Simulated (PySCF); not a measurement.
Computed properties of B(Cl)(OH)2(NH3) (BClH₅NO₂), SMILES N.OB(Cl)O (of its parts, which are bonded in the computed structure), neutral, multiplicity 1

B(Cl)(OH)2(NH3) (BClH5NO2), SMILES N.OB(O)Cl (of its parts, which are bonded in the computed structure), neutral, multiplicity 1. Coordinates come from a PBE0-D3(BJ)/def2-SVP optimisation. The values are those of a single conformer. All values are computed for the isolated molecule unless a solvent is named; none is compared with measurement here.

**Structure.** All 24 harmonic modes at PBE0-D3(BJ)/def2-SVP (PySCF) are real, so it is a minimum.

**Vibrations.** The strongest infrared lines (harmonic, unscaled, degenerate partners summed) lie at 1154 cm⁻¹ (313 km/mol, B 45 %, H 37 %, O 17 %), 1320 cm⁻¹ (310 km/mol, B 71 %, O 20 %), 1080 cm⁻¹ (248 km/mol, H 63 %, B 22 %, O 14 %). The softest mode is at 118 cm⁻¹ and the zero-point energy is 47.1 kcal/mol.

**Electronic structure.** B3LYP/def2-TZVP (PySCF) places the frontier levels at -7.46 and -0.28 eV, a gap of 7.18 eV, and gives a dipole moment of 4.18 D and a mean polarisability of 45.5 bohr³. PBE/def2-TZVP (PySCF) at the same geometry gives -6.20 and -0.73 eV, so its gap is 1.71 eV narrower. An orbital gap is neither the optical nor the fundamental gap.

**Excitations.** TDDFT-M06-2X/def2-SVPD (PySCF) has S1 at 6.99 eV (177 nm, f = 0.017, weak); the most intense of the 10 singlets computed lies at 7.55 eV (f = 0.09). T1 (TDA) is at 6.94 eV. TDDFT-PBE/def2-SVPD (PySCF) puts S1 at 5.29 eV. No vertical singlet excitation falls in the visible range (under 3.1 eV).

**NMR.** GIAO shifts at PBE0/pcSseg-1 (PySCF) (non-relativistic, atoms alike by connectivity averaged): ¹H from 1.5 to 3.0 ppm against TMS; ¹¹B at -10.1 ppm against BF3. Without spin–orbit terms, shifts of atoms bonded to Cl or Br come out too high.
